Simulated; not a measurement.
C₄H₁₂FNZr (`C[N](C)[Zr]([CH3])([CH3])[F]`), relaxed with RKS PBE0-D4/def2-TZVP from a GFN2-xTB geometry. The force threshold is 0.005 eV/Å; the program also tests the step.

Total charge 0; spin multiplicity 1. Zr: def2 effective core potential.

Start:

```xyz
19

C     0.756    0.041    1.843
N    -0.439    0.476    1.137
C    -1.593   -0.281    1.614
Zr   -0.388    0.133   -0.860
C     0.985   -1.568   -1.304
C     0.316    1.981   -1.887
F    -2.098   -0.422   -1.501
H     0.926   -1.056    1.755
H     0.674    0.272    2.918
H     1.629    0.576    1.448
H    -1.475   -1.378    1.437
H    -1.734   -0.136    2.697
H    -2.501    0.076    1.105
H     0.997   -1.809   -2.381
H     2.034   -1.410   -1.000
H     0.625   -2.473   -0.779
H    -0.200    2.871   -1.482
H     1.399    2.168   -1.795
H     0.088    1.941   -2.966
```

```
step  energy (eV)  largest force (eV/Å)  largest move (Å)
   1   -9827.4907                 0.815             0.000
   2   -9827.6738                 0.761             0.193
   3   -9827.7820                 0.534             0.195
   4   -9827.8777                 0.231             0.200
   5   -9827.9378                 0.218             0.200
   6   -9827.9619                 0.342             0.190
   7   -9827.9817                 0.202             0.120
   8   -9827.9867                 0.080             0.055
   9   -9827.9889                 0.049             0.053
  10   -9827.9899                 0.031             0.041
  11   -9827.9904                 0.026             0.031
  12   -9827.9906                 0.019             0.036
  13   -9827.9907                 0.014             0.015
  14   -9827.9908                 0.005             0.004
  15   -9827.9908                 0.007             0.008
  16   -9827.9908                 0.004             0.011
  17   -9827.9908                 0.017             0.034
  18   -9827.9908                 0.009             0.004
  19   -9827.9909                 0.003             0.010
  20   -9827.9909                 0.008             0.027
  21   -9827.9909                 0.019             0.029
  22   -9827.9909                 0.011             0.003
  23   -9827.9909                 0.003             0.003
```

End:

```xyz
19

C     0.700    0.111    1.682
N    -0.549   -0.113    0.992
C    -1.661   -0.335    1.880
Zr   -0.484   -0.070   -1.019
C     1.016   -1.598   -1.649
C     0.398    1.898   -1.597
F    -2.190   -0.363   -1.839
H     0.980   -0.751    2.304
H     0.652    0.996    2.331
H     1.519    0.276    0.972
H    -1.498   -1.215    2.517
H    -1.824    0.526    2.543
H    -2.582   -0.499    1.315
H     1.256   -1.484   -2.714
H     1.957   -1.520   -1.092
H     0.638   -2.618   -1.508
H    -0.228    2.738   -1.272
H     1.392    2.046   -1.158
H     0.507    1.974   -2.686
```

Hardware: 2 threads of an AMD EPYC 7R13 on a shared host and a share of an NVIDIA H100 80 GB. Wall time 84 s, peak host memory 0.94 GiB.
